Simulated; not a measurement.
A set of 12 reactions (substitution), with CCSD(T)/CBS values in kJ/mol:

```csv
reaction,ΔE
`CC(C)Cl` + HI → `CC(Cl)I` + CH₄,12.0
`C#COC=O` + `O[SiH2][SiH3]` → `O=CO[SiH2][SiH3]` + `C#CO`,-23.9
`CCC(O)O` + `CB(O)S` → `COB(C)S` + `CC(O)O`,48.4
`F/C=C\C=C(F)F` + HBr → `F/C=C/Br` + `C=C(F)F`,51.6
`CC(C)C(C)Cl` + `[OH][MgH]` → `C[O][MgH]` + `CCC(C)Cl`,62.4
`CC1=CC(C(F)(F)F)=[O+][In-]([CH3])([CH3])[O]1` + `[OH][Ti]([Cl])([Cl])[Cl]` → `CC1=CC(C(F)(F)F)=[O+][Ti-]([Cl])([Cl])([Cl])[O]1` + `[CH3][In]([CH3])[OH]`,81.6
`C/C([SiH3])=C\F` + `C=N` → `C=N/C([SiH3])=C\F` + CH₄,8.6
`C/N=C\CN` + `N[SiH](F)S` → `CS[SiH](N)F` + `N=CCN`,-24.7
`BC(B)C` + `N[SiH2][AlH2]` → `CN[SiH2][AlH2]` + `BCB`,37.5
`C/N=C\CN` + NH₃ → `C/N=C\N` + CH₃NH₂,-11.2
`C=C(Br)OC` + `[OH][Ge]([OH])([Cl])[Cl]` → `C[O][Ge]([OH])([Cl])[Cl]` + `C=C(O)Br`,12.7
`C[O][SnH]([Cl])[O]C` + `O[Si](Cl)(Cl)Cl` → `CO[Si](Cl)(Cl)Cl` + `C[O][SnH]([OH])[Cl]`,-6.7
```

Computed with an electronic-structure code on PBE0-D4/def2-TZVP structures; ΔE is electronic, products minus reactants. CCSD(T)/CBS adds triple-zeta CCSD(T) − MP2 to the extrapolated MP2 energy (def2 sets, frozen cores). This one scheme is used for every species. Double bonds are as drawn, so ΔE can hold a change between cis and trans. DFT in def2-TZVPP. B3LYP here is the variant with VWN-RPA as its local correlation; programs differ in this. Elements past krypton have def2 core potentials. For Br, Ge, I, In, Mg, Sn, Ti outer-core shells are correlated without core-valence functions, which leaves a few kJ/mol of doubt a bond. Scalar relativity is left out up to krypton. Each species was taken in one conformer, which may not be the lowest.

Task: Give the mean, mean absolute and largest difference (level minus CCSD(T)/CBS, kJ/mol) for: B3LYP-D4, ωB97X-V, ωB97M-V, B2PLYP, PBE0, HF/def2-TZVPP, SCS-MP2/def2-TZVPP, CCSD/def2-TZVPP, CCSD(T)/def2-TZVPP, HF/def2-QZVPP, MP2/def2-QZVPP, SCS-MP2/def2-QZVPP, HF/CBS(def2), CCSD/CBS(def2). (Estimate.)

Result: The calculation gave: 
```csv
level,mean,mean absolute,largest
B3LYP-D4,-3.6,4.5,-13.4
ωB97X-V,-1.0,4.6,12.1
ωB97M-V,-0.6,3.3,8.6
B2PLYP,-1.9,4.0,-12.2
PBE0,-1.5,4.3,-13.2
HF/def2-TZVPP,-1.0,8.7,-25.9
SCS-MP2/def2-TZVPP,0.2,2.9,13.2
CCSD/def2-TZVPP,1.2,3.2,11.2
CCSD(T)/def2-TZVPP,0.4,1.6,6.8
HF/def2-QZVPP,-1.1,8.8,-26.9
MP2/def2-QZVPP,0.7,3.1,8.2
SCS-MP2/def2-QZVPP,0.1,2.4,11.5
HF/CBS(def2),-1.2,8.8,-27.0
CCSD/CBS(def2),0.7,1.6,5.9
```

The largest T1 diagnostic in the set is 0.024, for `[OH][Ti]([Cl])([Cl])[Cl]` (customary mark 0.02).

CCSD(T)/CBS is a level of theory with its own doubt, and the functionals carry their triple-zeta basis error, so these figures describe this set and don't rank the functionals.

Wall-clock times of runs on species here (2 to 23 atoms): PBE0-D4/def2-TZVPP single point (46 runs), 0.25 to 7.5 s each on 2 to 11 threads, plus one NVIDIA H100 GPU for 5 of the runs; wB97X-V/def2-TZVPP single point (46 runs), 0.75 to 14 s each on 2 to 11 threads, plus one NVIDIA H100 GPU for 5 of the runs; MP2/def2-QZVPP single point (38 runs), 4.9 to 39 s each on 2 to 11 threads, plus one NVIDIA H100 GPU for 6 of the runs; PBE0-D4/def2-TZVP vibrational analysis (32 runs), 1.7 s to 3.6 min each on 2 to 4 threads. They ran on various AMD EPYC, Arm Neoverse and Intel Xeon processors (where recorded). Some hosts and some GPUs were shared with other jobs. The program was a development build.
